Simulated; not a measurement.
Mn(nacnacMe)2 (C₁₄H₂₆MnN₄) was relaxed with PBE-D4 (def2-SVP) in these states: neutral quartet, neutral sextet. The geometries follow in no particular order.

Single mean-field runs in def2-SVP are fitted with def2-universal-jkfit.

A:

```xyz
45

Mn    0.0034    0.0099   -0.0124
N    -1.8607   -0.1237   -0.8841
C    -2.8172    0.9235   -0.5648
C    -2.2161   -1.1155   -1.7103
C    -3.6149   -1.1230   -2.2969
C    -1.3632   -2.1852   -2.0920
C    -0.0174   -2.4631   -1.7327
C     0.5987   -3.7127   -2.3327
N     0.7178   -1.7031   -0.9117
C     2.0884   -2.0850   -0.6134
H    -3.1535    1.4958   -1.4614
H    -2.3482    1.6496    0.1294
H    -3.7373    0.5376   -0.0658
H    -4.3854   -1.1516   -1.4973
H    -3.8094   -0.1998   -2.8831
H    -3.7734   -1.9925   -2.9600
H    -1.8171   -2.9143   -2.7769
H    -0.1152   -4.2446   -2.9870
H     0.9327   -4.4157   -1.5401
H     1.5017   -3.4675   -2.9313
H     2.7379   -2.1239   -1.5196
H     2.1663   -3.0818   -0.1186
H     2.5345   -1.3414    0.0775
N     0.1056    0.0786    2.0466
C    -0.5240   -1.0095    2.7766
C     0.7186    1.0600    2.7195
C     0.7432    1.0134    4.2354
C     1.3655    2.1675    2.1089
C     1.5179    2.5034    0.7373
C     2.2717    3.7843    0.4344
N     1.0417    1.7713   -0.2776
C     1.2524    2.2166   -1.6454
H     0.1935   -1.5844    3.4083
H    -0.9710   -1.7242    2.0564
H    -1.3433   -0.6662    3.4514
H    -0.2857    0.9986    4.6535
H     1.2403    0.0895    4.6003
H     1.2762    1.8828    4.6609
H     1.8193    2.8803    2.8108
H     2.6166    4.2817    1.3587
H     1.6353    4.5007   -0.1276
H     3.1580    3.5877   -0.2055
H     2.3313    2.2844   -1.9213
H     0.8036    3.2164   -1.8534
H     0.7811    1.4951   -2.3430
```

B:

```csv
atom,x (Å),y (Å),z (Å)
Mn1,-0.002,0.000,0.000
N2,-0.983,-1.428,0.876
C3,-2.138,-1.000,1.653
C4,-0.687,-2.745,0.812
C5,-1.596,-3.745,1.493
C6,0.465,-3.237,0.158
C7,1.440,-2.505,-0.556
C8,2.601,-3.269,-1.152
N9,1.354,-1.171,-0.748
C10,2.352,-0.510,-1.578
H11,-3.103,-1.375,1.240
H12,-2.185,0.106,1.658
H13,-2.081,-1.339,2.711
H14,-1.648,-3.574,2.590
H15,-2.639,-3.677,1.117
H16,-1.241,-4.779,1.329
H17,0.621,-4.323,0.211
H18,2.550,-4.341,-0.886
H19,3.579,-2.876,-0.800
H20,2.617,-3.195,-2.261
H21,2.406,-0.950,-2.599
H22,3.378,-0.557,-1.146
H23,2.086,0.559,-1.688
N24,1.075,1.510,0.573
C25,2.322,1.163,1.240
C26,0.765,2.813,0.398
C27,1.747,3.876,0.840
C28,-0.463,3.237,-0.156
C29,-1.516,2.437,-0.653
C30,-2.750,3.138,-1.179
N31,-1.448,1.089,-0.701
C32,-2.539,0.347,-1.317
H33,3.225,1.479,0.667
H34,2.376,0.064,1.365
H35,2.399,1.620,2.251
H36,1.938,3.831,1.934
H37,2.734,3.758,0.346
H38,1.368,4.888,0.606
H39,-0.618,4.324,-0.209
H40,-2.672,4.232,-1.045
H41,-3.672,2.795,-0.662
H42,-2.906,2.939,-2.261
H43,-2.726,0.668,-2.366
H44,-3.502,0.452,-0.766
H45,-2.283,-0.729,-1.338
```

Judge from the bond lengths which geometry belongs to which state (an estimate).

A is the neutral sextet (Mn1–N24 2.063 Å, Mn1–N9 2.062 Å, Mn1–N2 2.062 Å); B is the neutral quartet (Mn1–N24 1.941 Å, Mn1–N9 1.941 Å, Mn1–N2 1.941 Å).

At PBE-D4/def2-SVP the charge 0 quartet is spin-contaminated (final ⟨S²⟩ up to 3.89, 3.75 for a pure state). At PBE0-D4/def2-TZVP a sextet lies 0.95 eV below the neutral quartet.

Of two timed runs behind this (PBE-D4/def2-SVP relaxation; inputs of 45 atoms), the shorter took 20 s of wall time and the longer 51 s, on one NVIDIA H100 GPU, with 2 threads of AMD EPYC 7R13. Launch command: `dft run in.yaml --threads 2 --pin off --events-out ev --progress --plain --max-ram 22528MiB --backend cuda --devices 0, --max-vram 18GiB`. The hosts and some GPUs were shared, so the times are rough. The program was a development build.
